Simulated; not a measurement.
Input:

Input:
```yaml
crystal:
  periodic: [false, false, false]
  atoms:
    - {symbol: Sn, position_ang: [0.00378520, -0.00760864, 0.66407584]}
    - {symbol: Cl, position_ang: [1.25285879, 1.47717469, -0.96695857]}
    - {symbol: Cl, position_ang: [-1.26399173, -1.45479634, -0.98620567]}
basis:
  gaussian:
    orbitals: def2-TZVPD
hamiltonian:
  xc: {name: CAM-B3LYP}
total_charge: -1
magnetization: {spin_polarized: true, initial_magnetization: 1}
output: {forces: true}
```

Task: Predict the final energy.

Result: -1134.91906 Eh (CAM-B3LYP/def2-TZVPD). The basis has 148 functions.
